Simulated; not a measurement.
Starting geometry of a relaxation: [GaCl3]+, multiplicity 2.

```xyz
4

Ga     0.0039     0.0516    -0.0130
Cl    -1.7898    -1.0848    -0.1818
Cl     0.1301     1.9189    -0.7343
Cl     1.6559    -0.8857     0.9291
```
Charge +1, spin multiplicity 2.

**Question.** Describe the outcome of relaxing it with B3LYP (VWN5)/def2-TZVP, unrestricted.

**Answer.** After 11 energy evaluations the energy has fallen by 8.33 kcal/mol and the intended bonds are there, in a shape that is planar with angles of 81°, 140° and 140°. The end point (C2v): minimum.

Final distances Ga1–Cl2 2.193 Å, Ga1–Cl3 2.060 Å, Ga1–Cl4 2.193 Å; angles at Ga1 81, 140, 140°.

No other multiplicity that converged ends lower. At the end point <S²> = 0.76. Bonds are judged by distance (1.2 times the sum of covalent radii, 1.32 for bridging hydrogen, 1.5 where pieces are held stiffly; atoms across a flat four-ring of two O, N, S or halogen bridges, and doubly bridged s-block atoms, are not joined).

The first relaxation and Hessian took very roughly 7 core-minutes.
